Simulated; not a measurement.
Wavefunction ladder for C7H19GaN2O, SMILES `CC(C)[O][Ga]([N](C)C)[N](C)C`

```xyz
30

C    -2.0564    0.0668    1.8265
C    -2.0152    1.2394    0.8619
C    -1.3059    2.4333    1.4751
O    -1.4487    0.8712   -0.3729
Ga    0.0603   -0.0799   -0.5703
N     1.6852    0.6421   -0.1770
C     2.8753   -0.1300    0.0596
C     1.9186    2.0615   -0.1465
N    -0.1663   -1.7305   -1.2927
C     0.8845   -2.5478   -1.8350
C    -1.4665   -2.3428   -1.3765
H    -1.0371   -0.2437    2.0914
H    -2.5717   -0.7857    1.3790
H    -2.5688    0.3291    2.7558
H    -3.0506    1.5351    0.6405
H    -1.2623    3.2573    0.7604
H    -0.2835    2.1690    1.7619
H    -1.8291    2.7815    2.3698
H     3.3417    0.1461    1.0174
H     2.6530   -1.1977    0.1057
H     3.6351    0.0230   -0.7229
H     0.9989    2.6129   -0.3472
H     2.3001    2.3914    0.8320
H     2.6608    2.3646   -0.9007
H     1.8368   -2.0152   -1.8412
H     0.6650   -2.8363   -2.8739
H     1.0228   -3.4802   -1.2656
H    -2.2366   -1.6562   -1.0214
H    -1.7133   -2.6127   -2.4141
H    -1.5261   -3.2655   -0.7790
```

Total charge 0; spin multiplicity 1. Correlated methods include outer-core shells of Ga, which these sets cover unevenly. Scalar relativity is left out up to krypton. The geometry is a stationary point of PBE0-D4/def2-TZVP. It is one conformer, not always the lowest. Frozen core, restricted reference.

```csv
basis,HF (Eh),MP2 corr.,CCSD corr.,(T),CCSD(T) total
def2-SVP,-2382.59096,-1.74915,-1.85463,?,?
def2-TZVPP,?,?,-2.20639,?,?
def2-QZVPP,-2383.41548,-2.49703,–,–,–
```

(1) Fill in the withheld values. (Estimate.)

Results:

(1) The calculation gave: def2-SVP (T): -0.05732; def2-SVP CCSD(T) total: -2384.50291; def2-TZVPP HF (Eh): -2383.35310; def2-TZVPP MP2 corr.: -2.12538; def2-TZVPP (T): -0.09037; def2-TZVPP CCSD(T) total: -2385.64986.

Wall-clock times of runs on this molecule (30 atoms): PBE0-D4/def2-TZVPP single point, 2.2 s on one NVIDIA H100 GPU, with 11 threads; PBE0-D4/def2-SVP single point, 3.3 s on 11 threads; PBE0-D4/def2-QZVPP single point, 4.2 s on one NVIDIA H100 GPU, with 11 threads; MP2/def2-QZVPP single point, 9.5 s on one NVIDIA H100 GPU, with 11 threads; PBE0-D4/def2-TZVP relaxation, 34 s on one NVIDIA H100 GPU, with 11 threads; CCSD(T)/def2-TZVPP single point, 97 s on one NVIDIA H100 GPU, with 11 threads. The processor was AMD EPYC 7R13. The hosts were shared, so the times are rough. The program was a development build.
